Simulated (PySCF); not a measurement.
H2F4Ga2, singlet, at the geometry of the source list; PySCF with B3LYP/3-21G.

The PySCF input:
```python
from pyscf import gto, scf, dft

mol = gto.M(
    atom='''
Ga    1.265100    0.000000    0.000000
Ga   -1.265100    0.000000   -0.000000
H    -0.000000    1.332700   -0.000000
F     2.082900   -0.000000    1.527400
F     2.082900   -0.000000   -1.527400
H    -0.000000   -1.332700   -0.000000
F    -2.082900   -0.000000    1.527400
F    -2.082900   -0.000000   -1.527400
''',
    basis='3-21g',
    charge=0,
    spin=0,
    verbose=4,
)

mf = dft.RKS(mol)
mf.xc = 'b3lyp'
mf.DIIS = scf.EDIIS
mf.kernel()
mf.analyze()
```

It wrote (shortened):

```
PySCF version 2.14.0

[INPUT] verbose = 4
[INPUT] num. atoms = 8
[INPUT] num. electrons = 100
[INPUT] charge = 0
[INPUT] spin (= nelec alpha-beta = 2S) = 0
[INPUT] symmetry False subgroup None
[INPUT] Mole.unit = angstrom
[INPUT] Symbol           X                Y                Z      unit          X                Y                Z       unit  Magmom
[...]
nuclear repulsion = 816.584067620146
number of shells = 44
number of NR pGTOs = 174
number of NR cGTOs = 84
basis = 3-21g
ecp = {}

******** <class 'pyscf.dft.rks.RKS'> ********
method = RKS
initial guess = minao
damping factor = 0
level_shift factor = 0
DIIS = <class 'pyscf.scf.diis.EDIIS'>
diis_start_cycle = 1
diis_space = 8
diis_damp = 0
SCF conv_tol = 1e-09
SCF conv_tol_grad = None
SCF max_cycles = 50
direct_scf = True
direct_scf_tol = 1e-13
XC library pyscf.dft.libxc version 7.1.2
    S. Lehtola, C. Steigemann, M. J. T. Oliveira, and M. A. L. Marques,  SoftwareX 7, 1–5 (2018)
XC functionals = b3lyp
    P. J. Stephens, F. J. Devlin, C. F. Chabalowski, and M. J. Frisch,  J. Phys. Chem. 98, 11623 (1994)
radial grids:
    Treutler-Ahlrichs [JCP 102, 346 (1995); DOI:10.1063/1.469408] (M4) radial grids

becke partition: Becke, JCP 88, 2547 (1988); DOI:10.1063/1.454033
pruning grids: <function nwchem_prune>
grids dens level: 3
symmetrized grids: False
atomic radii adjust function: <function treutler_atomic_radii_adjust>
small_rho_cutoff = 0
Set gradient conv threshold to 3.16228e-05
Initial guess from minao.
tot grids = 118472
init E= -4226.2755245126
[...]
cycle= 1 E= -4229.25624058315  delta_E= -2.98  |g|= 1.15  |ddm|= 2.51
[...]
cycle= 2 E= -4228.56332302235  delta_E= 0.693  |g|= 2.33  |ddm|= 4.12
[...]
cycle= 3 E= -4229.42850032688  delta_E= -0.865  |g|= 0.635  |ddm|= 3.45
[...]
cycle= 4 E= -4229.42850034555  delta_E= -1.87e-08  |g|= 0.635  |ddm|= 8.5e-08
[...]
cycle= 5 E= -4229.42850041019  delta_E= -6.46e-08  |g|= 0.635  |ddm|= 2.95e-07
[...]
cycle= 6 E= -4229.42850032393  delta_E= 8.63e-08  |g|= 0.635  |ddm|= 3.93e-07
[...]
cycle= 7 E= -4229.42850034869  delta_E= -2.48e-08  |g|= 0.635  |ddm|= 1.13e-07
[...]
cycle= 8 E= -4229.42850032861  delta_E= 2.01e-08  |g|= 0.635  |ddm|= 9.15e-08
[...]
cycle= 9 E= -4229.42850032926  delta_E= -6.44e-10  |g|= 0.635  |ddm|= 3.02e-09
[...]
cycle= 10 E= -4229.37205268561  delta_E= 0.0564  |g|= 0.882  |ddm|= 0.207
[...]
cycle= 11 E= -4229.27650040476  delta_E= 0.0956  |g|= 1.16  |ddm|= 2.13
[...]
[...]
[...]
cycle= 33 E= -4229.49342995406  delta_E= -1.27e-09  |g|= 0.0635  |ddm|= 6.48e-08
[...]
cycle= 34 E= -4229.4934299541  delta_E= -4.27e-11  |g|= 0.0635  |ddm|= 2.35e-09
[...]
cycle= 35 E= -4229.49342995429  delta_E= -1.91e-10  |g|= 0.0635  |ddm|= 1.17e-08
[...]
cycle= 36 E= -4229.49327853014  delta_E= 0.000151  |g|= 0.071  |ddm|= 0.00741
[...]
cycle= 37 E= -4229.49235854531  delta_E= 0.00092  |g|= 0.105  |ddm|= 0.176
[...]
cycle= 38 E= -4229.4940114228  delta_E= -0.00165  |g|= 0.0168  |ddm|= 0.121
[...]
cycle= 39 E= -4229.49401142269  delta_E= 1.04e-10  |g|= 0.0168  |ddm|= 2.58e-08
[...]
cycle= 40 E= -4229.49401142248  delta_E= 2.09e-10  |g|= 0.0168  |ddm|= 3.65e-08
[...]
cycle= 41 E= -4229.494011423  delta_E= -5.22e-10  |g|= 0.0168  |ddm|= 1.02e-07
[...]
cycle= 42 E= -4229.49401142367  delta_E= -6.6e-10  |g|= 0.0168  |ddm|= 1.24e-07
[...]
cycle= 43 E= -4229.49401142287  delta_E= 7.95e-10  |g|= 0.0168  |ddm|= 1.54e-07
[...]
cycle= 44 E= -4229.49401142277  delta_E= 9.64e-11  |g|= 0.0168  |ddm|= 1.47e-08
[...]
cycle= 45 E= -4229.49375752387  delta_E= 0.000254  |g|= 0.0438  |ddm|= 0.0274
[...]
cycle= 46 E= -4229.49391439829  delta_E= -0.000157  |g|= 0.0302  |ddm|= 0.0743
[...]
cycle= 47 E= -4229.49404748271  delta_E= -0.000133  |g|= 0.00685  |ddm|= 0.0233
[...]
cycle= 48 E= -4229.49404748136  delta_E= 1.36e-09  |g|= 0.00685  |ddm|= 6.46e-07
[...]
cycle= 49 E= -4229.49404748281  delta_E= -1.45e-09  |g|= 0.00685  |ddm|= 6.79e-07
[...]
cycle= 50 E= -4229.49404748284  delta_E= -3.18e-11  |g|= 0.00685  |ddm|= 2.33e-08
SCF not converged.
SCF energy = -4229.49404748284
**** SCF Summaries ****
Total Energy =                       -4229.494047482841779
Nuclear Repulsion Energy =             816.584067620146243
One-electron Energy =                -7532.715795965802499
Two-electron Energy =                 2486.637680862814705
Two-electron Coulomb Energy =         2679.512218946138546
DFT Exchange-Correlation Energy =     -192.874538083323841
HOMO-LUMO gap [eV] =                     6.966938307563809
**** MO energy ****
[...]
 ** Mulliken pop on meta-lowdin orthogonal AOs  **
 ** Mulliken pop  **
 ** Mulliken atomic charges  **
charge of    0Ga =      0.76855
charge of    1Ga =      0.76855
charge of    2H =     -0.08482
charge of    3F =     -0.34187
charge of    4F =     -0.34187
charge of    5H =     -0.08482
charge of    6F =     -0.34187
charge of    7F =     -0.34187
Dipole moment(X, Y, Z, Debye):  0.00000,  0.00000, -0.00000
```

The run did not converge; its last values are not results.
